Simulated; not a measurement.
Species: Be IV. Configuration: 1s0.75 2p0.25 (fractional occupations, a model configuration). All-electron calculation, Dirac Kohn-Sham, PBE, spin-unpolarised, spherical densities, finite nucleus; open shells fill j = l - 1/2 first; Fermi nuclear charge, rms radius 2.519 fm. Program: a radial shooting solver on a logarithmic mesh with Libxc functionals.

Unscreened Slater integrals over Kohn-Sham orbitals (eV). Large and small components are both included. Empty in this configuration: 2p3/2.

integral,value
"F0(2p1/2,2p1/2)",17.713
"F0(2p1/2,1s1/2)",23.960
"G1(2p1/2,1s1/2)",4.3546
"F0(2p1/2,2p3/2)",17.711
"G2(2p1/2,2p3/2)",8.4924
"F0(1s1/2,1s1/2)",67.664
"F0(1s1/2,2p3/2)",23.952
"G1(1s1/2,2p3/2)",4.3531
"F0(2p3/2,2p3/2)",17.708
"F2(2p3/2,2p3/2)",8.4928

Time and hardware: the calculation behind this took 0.04 s of wall time on one thread of Arm Neoverse N1. The host was shared, so the time is rough.
